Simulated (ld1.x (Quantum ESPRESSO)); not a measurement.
## praseodymium (Pr): RRKJ pseudisation with PBE, scalar-relativistic reference atom.

```
Element                 : Pr (Z = 59)
Generator               : ld1.x (Quantum ESPRESSO) 7.5
Type                    : norm-conserving RRKJ (Kleinman–Bylander form)
Functional              : PBE
Relativity              : scalar-relativistic
Frozen core             : [Kr] 4d10
Valence charge          : 13
Reference configuration : 4f2 5s2 5p6 5d0 6s0 6p0 (charge +3)
Partial waves           : 5s (bound): rc 1.75 bohr; 5p (bound): rc 1.85 bohr; 4f (bound): rc 1.00 bohr; 5d (bound, empty): rc 3.30 bohr
Local potential         : the d channel
Core correction         : a·sin(br)/r model core inside 0.85 bohr
rho0                    : 0.001
```

All-electron outer shells of the reference configuration (PBE, scalar-relativistic, ld1.x):

```
shell  level (eV)  outermost node (bohr)  outermost maximum (bohr)
   4p     -245.69                   0.32                      0.60
   4d     -140.63                   0.30                      0.64
   5s      -65.58                   0.73                      1.33
   5p      -47.01                   0.79                      1.51
   4f      -29.79                      –                      0.68
   5d      -23.91                   0.89                      1.96
   6s      -21.01                   1.72                      3.11
   6p      -16.29                   1.98                      3.61
```

Q: Does the generator finish with these settings?

A: No. ld1.x (Quantum ESPRESSO) 7.5 stopped with "compute_phi: phi has nodes before r_c": the RRKJ expansion in Bessel functions gave a pseudo-wave with a node inside its radius. Before that it printed "This function has    1 nodes for 0 < r <    1.864".

The calculation behind this lasted 0.56 s of wall time on one thread (processor not recorded).
